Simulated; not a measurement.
The numbers below are computed, except where a source is named.
Species: Ts0.875+. Configuration: [Rn] 5f14 6d(3/2: 4, 5/2: 5.125) 7s2 7p5 (fractional occupations, a model configuration). Code: a radial shooting solver on a logarithmic mesh with Libxc functionals. Model: Dirac Kohn-Sham, LDA (Slater exchange, Perdew-Wang correlation), spin-unpolarised, spherical densities, finite nucleus; open shells fill j = l - 1/2 first; Fermi nuclear charge, rms radius 6.13 fm (estimated from 0.836 A^(1/3) + 0.57 fm).

Normalised radial functions P(r) = r R(r) (large component), r in bohr:

```
   r/bohr * 5f7/2, o 6p3/2, + 6d3/2 (the largest magnitude, 1.38, reaches the edge; | marks zero, & curves that meet)
0.0004303                             &
0.0005926                             &
0.0008096                             &
 0.001115                             &
 0.001523                             &
 0.002098                             &
 0.002866                             &
 0.003946                             &o
 0.005392                             &o
 0.007425                             & o
  0.01022                             &  o
  0.01397                             *+  o
  0.01924                             *+   o
  0.02628                             *  + o
  0.03619                             |* o+
  0.04944                            o| *  +
  0.06809                       o     |    &
  0.09302                       o     |  +      *
   0.1281                          +  o              *
   0.1764                     +       |       o       *
    0.241                         +   |     o *
   0.3319                    *o       |     +
   0.4534     *           o           |          +
   0.6244  *                          +  o
   0.8531           *  +              |                    o
    1.175         +           *       |                    o
    1.605              +            * |          o
     2.21                      +      *  o
    3.044                           + &
    4.158                             &
    5.726                             &
    7.823                             &
```

5f7/2: eigenvalue -144.10 eV, 1 radial node at r = 0.283 bohr, <r> = 0.634 bohr, 90 % of the charge inside 0.945 bohr. 6p3/2: eigenvalue -99.382 eV, 4 radial nodes at r = 0.0459, 0.127, 0.281, 0.593 bohr, <r> = 1.08 bohr, 90 % of the charge inside 1.52 bohr. 6d3/2: eigenvalue -44.008 eV, 3 radial nodes at r = 0.108, 0.274, 0.630 bohr, <r> = 1.29 bohr, 90 % of the charge inside 1.88 bohr.

Run time: the run behind this took 0.16 s (wall time) on one thread (processor not recorded).
